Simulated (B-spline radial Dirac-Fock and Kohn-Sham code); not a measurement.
## X-ray lines that fill the M3 vacancy in Cm

System: atomic curium in the configuration [Rn] 5f7 6d1 7s2.

Level of theory: independent-particle radiative and Coulomb Auger rates from relativistic LDA hole-state orbitals, with Dirac-Fock energies; an atomic code on a B-spline grid.

| line | multipole | energy (eV) | rate (s⁻¹) | share (%) |
| --- | --- | --- | --- | --- |
| M3-M4 | E1 | 619.8 | 2.67e+11 | 0.0969 |
| M3-M5 | E1 | 834.8 | 6.31e+12 | 2.29 |
| M3-N1 | E1 | 3155.2 | 4.29e+13 | 15.5 |
| M3-N2 | E2 | 3337.9 | 1.54e+11 | 0.0558 |
| M3-N3 | E2 | 3633.3 | 1.31e+11 | 0.0473 |
| M3-N4 | E1 | 3922.5 | 2.01e+13 | 7.29 |
| M3-N5 | E1 | 3976.0 | 1.49e+14 | 54.1 |
| M3-N6 | E2 | 4358.5 | 4.00e+11 | 0.145 |
| M3-N7 | E2 | 4372.5 | 2.38e+12 | 0.863 |
| M3-O1 | E1 | 4457.3 | 1.12e+13 | 4.08 |
| M3-O4 | E1 | 4717.5 | 4.62e+12 | 1.67 |
| M3-O5 | E1 | 4728.4 | 3.51e+13 | 12.7 |
| M3-P1 | E1 | 4791.6 | 2.32e+12 | 0.842 |
| M3-O7 | E2 | 4846.4 | 1.01e+11 | 0.0368 |
| M3-Q1 | E1 | 4849.9 | 3.03e+11 | 0.110 |
| M3-P5 | E1 | 4851.3 | 2.70e+11 | 0.0978 |

The listed lines hold 99.9 % of the radiative rate. The radiative width is 0.182 eV in the length form and 0.181 eV in the velocity form; the two differ because the transition energies are not eigenvalue differences of the potential that gave the orbitals.

Values without a named source are computed, but for edge energies of neutral atoms, which are taken from tables.
